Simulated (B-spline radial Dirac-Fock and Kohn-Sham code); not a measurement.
X-ray lines that fill the 3p3/2 vacancy in Lr⁵⁺

System: the Lr⁵⁺ ion, 1s2 2s2 2p6 3s2 3p6 3d10 4s2 4p6 4d10 4f14 5s2 5p6 5d10 5f12 6s2 6p6.

The computed values come from a radial atomic solver: one-electron (LDA, Dirac) transition rates at Dirac-Fock energies.

| line | multipole | energy (eV) | rate (s⁻¹) | share (%) |
| --- | --- | --- | --- | --- |
| M3-M4 | E1 | 692.1 | 3.09e+11 | 0.0736 |
| M3-M5 | E1 | 990.9 | 8.86e+12 | 2.11 |
| M3-N1 | E1 | 3685.4 | 6.83e+13 | 16.3 |
| M3-N2 | E2 | 3897.9 | 2.63e+11 | 0.0627 |
| M3-N3 | E2 | 4344.6 | 2.29e+11 | 0.0544 |
| M3-N4 | E1 | 4675.6 | 3.03e+13 | 7.22 |
| Mγ | E1 | 4753.5 | 2.20e+14 | 52.3 |
| M3-N6 | E2 | – | 7.00e+11 | 0.167 |
| M3-N7 | E2 | – | 4.18e+12 | 0.996 |
| M3-O1 | E1 | 5351.6 | 1.85e+13 | 4.42 |
| M3-O2 | E2 | 5442.5 | 6.66e+10 | 0.0159 |
| M3-O3 | E2 | 5559.4 | 7.07e+10 | 0.0168 |
| M3-O4 | E1 | 5693.9 | 7.54e+12 | 1.80 |
| M3-O5 | E1 | 5711.4 | 5.63e+13 | 13.4 |
| M3-P1 | E1 | 5803.3 | 4.04e+12 | 0.963 |
| M3-O7 | E2 | 5865.9 | 3.79e+11 | 0.0904 |

The listed lines hold 100.0 % of the radiative rate. A dash stands for an energy that rests on an unreliable hole state. The radiative width is 0.276 eV in the length form and 0.275 eV in the velocity form; the two differ because the transition energies are not eigenvalue differences of the potential that gave the orbitals.
